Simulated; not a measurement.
Reactions of CH9BGeSi (`C[SiH2][BH][GeH3]`).

Calculated with an electronic-structure code (gas phase, PBE0-D4/def2-TZVP geometries, no zero-point term in ΔE). CCSD(T)/CBS is the MP2 limit (def2-TZVPP, def2-QZVPP) plus CCSD(T) − MP2 in def2-TZVPP, frozen cores. This one scheme is used for every species, atoms too. For atomizations the MP2-based limit and the directly extrapolated one differ by several kJ/mol either way, and by 10 to 25 for some Ge, Se and Sn compounds, so smaller differences from it don't rank the levels. Open shells (•) are unrestricted, without spin–orbit coupling. Spin–orbit coupling would lower the free atoms: a little for B, C, Si; clearly for Ge. def2 core potentials past Kr. For Ge, Sn outer-core shells are correlated without core-valence functions, so the limit isn't a true one: a few kJ/mol of doubt a bond, and 10 to 20 or more in all where bonds break to atoms. Scalar relativity is left out up to krypton. Each species was taken in one conformer, which may not be the lowest. Close contacts that the SMILES don't draw, and that count in the energies: B···Cl 2.16 Å in `ClC[BH][GeH3]`.

```csv
reaction,CCSD/CBS(def2) (kcal/mol),HF/CBS(def2) (kcal/mol)
`C[SiH2][BH][GeH3]` + `CCl` → `ClC[BH][GeH3]` + `C[SiH3]`,-6.0,-2.8
`C[SiH2][BH][GeH3]` + CH₃NH₂ → `CN[BH][GeH3]` + `C[SiH3]`,-41.5,-41.2
`C[SiH2][BH][GeH3]` → B• + C• + Ge• + 9 H• + Si•,967.7,750.1
`C[SiH2][BH][GeH3]` + H₂O → `O[SiH2][BH][GeH3]` + CH₄,-21.6,-26.1
`C[SiH2][BH][GeH3]` + H₂O → `C[SiH2]BO` + GeH₄,-32.5,-38.0
`C[SiH2][BH][GeH3]` + `[CH3][Al]([OH])[F]` → `[CH3][Al]([F])[O][GeH3]` + `B[SiH2]C`,-7.6,-16.1
`C[SiH2][BH][GeH3]` + `O[SiH2][GeH2][SH]` → `C[SiH2][GeH2][SH]` + `O[SiH2][BH][GeH3]`,-2.2,-1.7
`C[SiH2][BH][GeH3]` + `[NH2][AlH2]` → `C[SiH2]B[NH][AlH2]` + GeH₄,-27.8,-29.7
`C[SiH2][BH][GeH3]` + `C[CH2][SnH3]` → `CC[BH][GeH3]` + `C[SiH2][SnH3]`,-16.4,-16.8
`C[SiH2][BH][GeH3]` + SiH₄ → `[SiH3][SiH2][BH][GeH3]` + CH₄,-4.3,-0.8
```

(1) Give the CCSD(T)/CBS values in the same order. (An estimate is asked.)

Largest T1 diagnostic: 0.014, for `[SiH3][SiH2][BH][GeH3]`.

## Answers

(1) The calculation gave: -7.1, -42.0, 976.4, -21.2, -32.4, -6.9, -2.3, -28.2, -16.2, -5.1 kcal/mol.

Wall times of runs on species here (3 to 14 atoms): PBE0-D4/def2-TZVPP single point (23 runs), 0.2 to 5.5 s each on 2 to 4 threads; PBE0-D4/def2-TZVP relaxation (23 runs), 0.8 s to 2.6 min each on 2 to 4 threads; CCSD(T)/def2-QZVPP single point (6 runs), 1.4 to 77 s each on 2 threads; MP2/def2-QZVPP single point (16 runs), 4.9 to 48 s each on 2 to 4 threads; PBE0-D4/def2-TZVP vibrational analysis (16 runs), 0.8 s to 2.9 min each on 2 to 4 threads; CCSD(T)/def2-TZVPP single point (23 runs), 0.3 s to 13 min each on 2 to 4 threads. They ran on various AMD EPYC, Arm Neoverse and Intel Xeon processors (where recorded). Some hosts were shared, and the program was a development build.
